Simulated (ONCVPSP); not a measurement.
# Transferability test, ONCV potential for uranium (U)

```json
{
 "Element": "U (Z = 92)",
 "Generator": "ONCVPSP 4.0.1",
 "Type": "optimised norm-conserving Vanderbilt (ONCV)",
 "Functional": "PBE",
 "Relativity": "fully relativistic",
 "Frozen core": "[Xe] 4f14 5d10",
 "Valence charge": "14",
 "Reference configuration": "5f3 6s2 6p6 6d1 7s1.5 (charge +0.5)",
 "Partial waves": "6s+7s: rc 2.80 bohr, ncon 4, nbas 7, qcut 4.1 1/bohr, 2 projectors; 6p: rc 2.60 bohr, ncon 4, nbas 7, qcut 4.6 1/bohr, 2 projectors, debl 1.2 Ha; 6d: rc 4.00 bohr, ncon 4, nbas 9, qcut 4.5 1/bohr, 1 projector; 5f: rc 1.40 bohr, ncon 4, nbas 8, qcut 7.2 1/bohr, 1 projector",
 "Local potential": "polynomial inside 1.05 bohr (lpopt 2, dvloc0 0 Ha)",
 "Core correction": "Teter function, fcfact 2.25, rcfact 1.35"
}
```

Open shells are filled in proportion to 2j + 1.

Energies are relative to the spin-unpolarised reference configuration 5f3 6s2 6p6 6d1 7s1.5; without spin polarisation the order of configurations can differ from experiment.

```csv
valence configuration,charge,ΔE all-electron (eV),error AE − PS (meV)
5f3 6s2 6p6 6d1 7s2,0,-2.726,-0.3
5f3 6s2 6p6 6d1 7s1,+1,3.990,-0.3
```

Question: What are ΔE and the potential's error for 5f2 6s2 6p6 6d0 7s0?

Answer: ΔE = 66.540 eV all-electron; the error (AE − PS) is +47 meV.

Question: What are ΔE and the potential's error for 5f3 6s2 6p6 6d1 7s0?

Answer: ΔE = 16.038 eV all-electron; the error (AE − PS) is -3.8 meV.

Levels in the configuration 5f3 6s2 6p6 6d1 7s2:

```
   level  all-electron (eV)  pseudo (eV)
5f j=7/2             -2.868       -2.863
5f j=5/2             -3.698       -3.689
6s j=1/2            -47.603      -47.591
6p j=3/2            -21.037      -21.042
6p j=1/2            -29.900      -29.901
6d j=5/2             -2.145       -2.148
6d j=3/2             -2.635       -2.639
7s j=1/2             -4.242       -4.241
```

Note: ghosts flagged at negative energy: s at -62.2 eV; GHOST(+) flagged for d3/2 at 18.3 eV, p3/2 at 22.3 eV, p1/2 at 53.1 eV. A true bound ghost makes a file unfit for plane-wave use.

Time and hardware: the ONCVPSP run behind this took 11 s (wall time) on one thread (processor not recorded).
